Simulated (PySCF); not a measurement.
Ga(H)(Cl)2(OH2) (Cl2GaH3O), SMILES O.[Cl][GaH][Cl] (of its parts, which are bonded in the computed structure), neutral, multiplicity 1.

The structure is a stationary point at B3LYP-D3(BJ)/def2-SVP. The structure was generated by enumeration; whether it is a known compound was not checked.

Method: TDA-PBE/def2-SVPD (PySCF 2.14.0).

Vertical excitations.  State labels are in the subgroup Cs.

| state | symmetry | energy (eV) | λ (nm) | f | main pairs |
|---|---|---|---|---|---|
| S1 | A" | 5.85 | 212 | 0.013 | HOMO→LUMO 95 % |
| S2 | A' | 5.96 | 208 | 0.027 | HOMO−1→LUMO 90 % |
| S3 | A" | 6.14 | 202 | 0.000 | HOMO−2→LUMO 87 % |
| S4 | A" | 6.28 | 198 | 0.015 | HOMO→LUMO+1 73 %, HOMO−2→LUMO+1 12 % |
| S5 | A' | 6.37 | 195 | 0.058 | HOMO−1→LUMO+1 63 %, HOMO−3→LUMO 26 % |
| S6 | A' | 6.46 | 192 | 0.104 | HOMO−3→LUMO 68 %, HOMO−1→LUMO+1 24 % |
| S7 | A" | 6.60 | 188 | 0.022 | HOMO−2→LUMO+1 83 % |
| S8 | A' | 6.70 | 185 | 0.007 | HOMO−3→LUMO+1 94 % |
| S9 | A" | 7.00 | 177 | 0.002 | HOMO→LUMO+2 100 % |
| S10 | A' | 7.10 | 175 | 0.000 | HOMO−1→LUMO+2 84 %, HOMO−4→LUMO 14 % |
| T1 | A' | 5.70 | 217 | 0 | HOMO−1→LUMO 89 % |
| T2 | A" | 5.71 | 217 | 0 | HOMO→LUMO 96 % |
| T3 | A" | 5.96 | 208 | 0 | HOMO−2→LUMO 97 % |
| T4 | A" | 5.99 | 207 | 0 | HOMO→LUMO+1 92 % |
Triplets are in the Tamm–Dancoff approximation.
